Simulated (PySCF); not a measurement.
Compound: Mo(NH)2Me2, C2H8MoN2 (singlet state).
Bonds: Mo1–N2, Mo1–N4, Mo1–C6, Mo1–C10. Hydrogens: H3 on N2; H5 on N4; H7, H8, H9 on C6; H11, H12, H13 on C10.

Method: PBE0-D3(BJ)/def2-SVP geometry optimisation, gas phase, def2 core potentials past Kr in PySCF 2.14.0; density fitting, grid level 1; the optimiser is geomeTRIC in internal coordinates, started from a GFN2-xTB structure with every atom displaced at random (about 0.03 Å).

At the end of the run (lengths in Å): Mo1–C6 2.110, N4–H5 1.018, C10–H13 1.104, Mo1–N4 1.722, N2–H3 1.018, Mo1–C10 2.109, C10–H11 1.104, C6–Mo1–C10 115.9°, N2–Mo1–N4 112.3°, N2–Mo1–C6 107.4°, H5–N4–Mo1–N2 0°, H11–C10–Mo1–N2 60°.

Task: These geometries were met on the way; a selection of coordinates is given. Order them by energy above the end point, lowest first.
A. Mo1–C6 2.110, N4–H5 1.017, C10–H13 1.106, Mo1–N4 1.722, N2–H3 1.018, Mo1–C10 2.111, C10–H11 1.103, C6–Mo1–C10 115.1°, N2–Mo1–N4 112.1°, N2–Mo1–C6 107.5°, H5–N4–Mo1–N2 0°, H11–C10–Mo1–N2 52°
B. Mo1–C6 2.119, N4–H5 1.024, C10–H13 1.107, Mo1–N4 1.725, N2–H3 1.018, Mo1–C10 2.110, C10–H11 1.102, C6–Mo1–C10 112.5°, N2–Mo1–N4 112.9°, N2–Mo1–C6 107.6°, H5–N4–Mo1–N2 3°, H11–C10–Mo1–N2 51°
C. Mo1–C6 2.111, N4–H5 1.030, C10–H13 1.097, Mo1–N4 1.743, N2–H3 1.021, Mo1–C10 2.110, C10–H11 1.100, C6–Mo1–C10 110.4°, N2–Mo1–N4 114.1°, N2–Mo1–C6 107.3°, H5–N4–Mo1–N2 5°, H11–C10–Mo1–N2 50°
D. Mo1–C6 2.263, N4–H5 0.915, C10–H13 1.184, Mo1–N4 1.787, N2–H3 0.990, Mo1–C10 2.124, C10–H11 1.122, C6–Mo1–C10 102.9°, N2–Mo1–N4 122.6°, N2–Mo1–C6 103.7°, H5–N4–Mo1–N2 22°, H11–C10–Mo1–N2 45°
E. Mo1–C6 2.058, N4–H5 1.014, C10–H13 1.109, Mo1–N4 1.697, N2–H3 1.018, Mo1–C10 2.085, C10–H11 1.104, C6–Mo1–C10 106.9°, N2–Mo1–N4 117.9°, N2–Mo1–C6 105.8°, H5–N4–Mo1–N2 11°, H11–C10–Mo1–N2 48°

Result: A (0.003 eV), B (0.016 eV), C (0.053 eV), E (0.152 eV), D (0.953 eV).

```csv
step,E above end (eV),"rms distance from the end, all atoms (Å)",largest force (eV/Å),rms shift of all bonds from the end (Å)
6,0.003,0.091,0.062,0.001
3,0.016,0.121,0.300,0.003
2,0.053,0.147,0.767,0.008
1,0.152,0.198,1.718,0.018
0,0.953,0.232,8.912,0.062
```

Rows stand in the order of the answer.

The PBE0-D3(BJ)/def2-SVP geometry optimisation behind this (13 atoms in its input) took 1.9 min on one thread of Intel Xeon at 2.6 GHz, with a peak memory of 0.53 GiB. The host was shared, so the time is rough.
